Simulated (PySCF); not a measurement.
**Finite-field polarisability of O²⁺ (oxygen, charge +2)**

[He] 2s2 2p2, high-spin 3P determinant. Calculation: PySCF 2.14, in aug-cc-pVQZ; no relativity, point nucleus. Frozen: 1s2. Energy changes in a uniform field (μhartree):

| axis | F (au) | HF | MP2 | CCSD | CCSD(T) |
| --- | --- | --- | --- | --- | --- |
| x | 0.01 | -96.075 | -87.809 | -87.686 | -87.673 |
| x | 0.02 | -384.277 | -351.281 | -350.760 | -350.707 |
| y | 0.011 | -105.520 | -100.353 | -98.908 | -98.860 |
| y | 0.022 | -422.062 | -401.419 | -395.630 | -395.438 |

By symmetry the remaining axis equals y.

**Question.** Derive α along x at CCSD(T) from the two fields.

**Answer.** With ΔE = −αF²/2 − γF⁴/24, α = −(16 ΔE(F) − ΔE(2F))/(6F²) = 1.753 bohr³.

**Question.** And the mean polarisability at each level?

**Answer.** The components xx, yy, zz at CCSD(T) are 1.753, 1.634, 1.634, the third axis being equal by symmetry to one of the two computed. Means: HF 1.803, MP2 1.691, CCSD 1.674, CCSD(T) 1.674 bohr³.
